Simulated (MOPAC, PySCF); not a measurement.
[Cd(OCH3)(CH3)], neutral singlet in the gas phase. 

Cartesian coordinates (Å):
```xyz
10

Cd    -0.0660     0.0989     0.0589
O      0.1953    -1.5480     1.1204
C     -0.5001    -1.8763     2.2840
H     -0.3633    -1.1474     3.1133
H     -0.1370    -2.8514     2.6652
H     -1.5972    -1.9889     2.1370
C     -0.2145     1.7778    -1.1705
H     -0.4006     2.6748    -0.5618
H     -1.0426     1.6546    -1.8839
H      0.7214     1.9192    -1.7317
```
Charge 0, spin multiplicity 1.

All levels are single points at this geometry (r2SCAN-D4/def2-SVP); Pople sets use spherical d functions. Orbital energies aren't observables, and empty levels follow the basis.

B3LYP/LANL2DZ in PySCF gives HOMO (eV) = -6.11.

**Question.** Estimate the HOMO (eV) from each of these levels: TPSSh-D3(BJ)/def2-TZVP in PySCF; B3LYP/6-311+G** (LANL2DZ on Cd) in PySCF; PBE/6-31G* (LANL2DZ on Cd) in PySCF; HF/6-31G* (LANL2DZ on Cd) in PySCF; PM6 in MOPAC.

**Answer.** 
| level | HOMO (eV) |
|---|---|
| TPSSh-D3(BJ)/def2-TZVP in PySCF | -5.96 |
| B3LYP/6-311+G** (LANL2DZ on Cd) in PySCF | -6.45 |
| PBE/6-31G* (LANL2DZ on Cd) in PySCF | -4.79 |
| HF/6-31G* (LANL2DZ on Cd) in PySCF | -10.24 |
| PM6 in MOPAC | -9.30 |
